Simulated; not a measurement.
The roentgenium ion Rg1.75+, 109.25 electrons, occupied as [Rn] 5f14 7s(up 0.5, down 0.5) 6d(up 4.25, down 4) (fractional occupations, a model configuration).

All-electron calculation, scalar-relativistic Kohn-Sham, SCAN, spin-polarised, spherical densities, finite nucleus; meta-GGA in the generalised Kohn-Sham scheme; Fermi nuclear charge, rms radius 6.05 fm (estimated from 0.836 A^(1/3) + 0.57 fm). Program: a radial shooting solver on a logarithmic mesh with Libxc functionals.

Energy parts (Ry):
part                        energy
total                  -91574.1033
kinetic                120240.3515
electron-nucleus      -243060.7661
Hartree                 32588.6767
exchange-correlation    -1342.3653

Orbitals (lengths in bohr, moments of r in powers of bohr; r(max) is where P^2 peaks):
orbital	occ.	eigenvalue (Ry)	<1/r>	<r>	r(max)
1s up	1	-13794.19	182.8	0.009980	0.005400
1s down	1	-13794.19	182.8	0.009980	0.005400
2s up	1	-2799.590	43.19	0.04188	0.03490
2s down	1	-2799.590	43.19	0.04188	0.03490
2p up	3	-2117.300	31.00	0.04204	0.03223
2p down	3	-2117.300	31.00	0.04204	0.03223
3s up	1	-750.3782	15.42	0.1093	0.1009
3s down	1	-750.3780	15.42	0.1093	0.1009
3p up	3	-567.7185	12.13	0.1186	0.1091
3p down	3	-567.7182	12.13	0.1186	0.1091
3d up	5	-454.2814	10.92	0.1095	0.09054
3d down	5	-454.2809	10.92	0.1095	0.09054
4s up	1	-214.4775	6.732	0.2332	0.2238
4s down	1	-214.4767	6.732	0.2332	0.2238
4p up	3	-155.2785	5.510	0.2609	0.2495
4p down	3	-155.2779	5.510	0.2609	0.2495
4d up	5	-111.9150	4.927	0.2696	0.2524
4d down	5	-111.9143	4.927	0.2696	0.2524
4f up	7	-71.43789	4.564	0.2565	0.2133
4f down	7	-71.43714	4.564	0.2565	0.2133
5s up	1	-55.80821	3.171	0.4623	0.4471
5s down	1	-55.80591	3.171	0.4623	0.4471
5p up	3	-36.27388	2.611	0.5326	0.5112
5p down	3	-36.27218	2.611	0.5326	0.5113
5d up	5	-20.53086	2.231	0.6014	0.5618
5d down	5	-20.52932	2.231	0.6014	0.5618
5f up	7	-6.12941	1.783	0.7287	0.6242
5f down	7	-6.12671	1.783	0.7284	0.6242
6s up	1	-10.64507	1.429	0.9539	0.8938
6s down	1	-10.63433	1.430	0.9535	0.8937
6p up	3	-5.56454	1.093	1.196	1.085
6p down	3	-5.54942	1.093	1.196	1.084
6d up	4.25	-1.81601	0.7493	1.709	1.416
6d down	4	-1.80516	0.7484	1.711	1.418
7s up	0.5	-1.81415	0.5509	2.301	2.062
7s down	0.5	-1.81083	0.5512	2.300	2.056

The highest occupied level is 6d down at -24.560 eV. The electron density at the nucleus is 3.695e+07 e/bohr^3 (large components only).

Cost: the calculation behind this took 0.4 s of wall time on one thread (processor not recorded).
